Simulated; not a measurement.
The numbers below are computed, except where a source is named.
Spin polarisation of the 5d7 shell in Ir. Start: [Xe] 4f14 5d(up 3.5, down 3.5) 6s2; electrons of 5d are moved from spin down to spin up, other shells keep equal spins. Level of theory: scalar-relativistic Kohn-Sham, PBE, spin-polarised, spherical densities, point nucleus (a radial shooting solver on a logarithmic mesh with Libxc functionals). Estimate the energy gained and the exchange splitting at a moment of 3 Bohr magnetons.

Answer. At moment 3 the spin-polarisation energy is -1.373 eV and the 5d exchange splitting 1.837 eV, that is 0.612 eV per Bohr magneton; E = -I m^2/4 would give I = 0.610 eV.

Time and hardware: of two timed runs behind this, the shorter took 0.34 s of wall time and the longer 0.35 s, on one thread (processor not recorded).
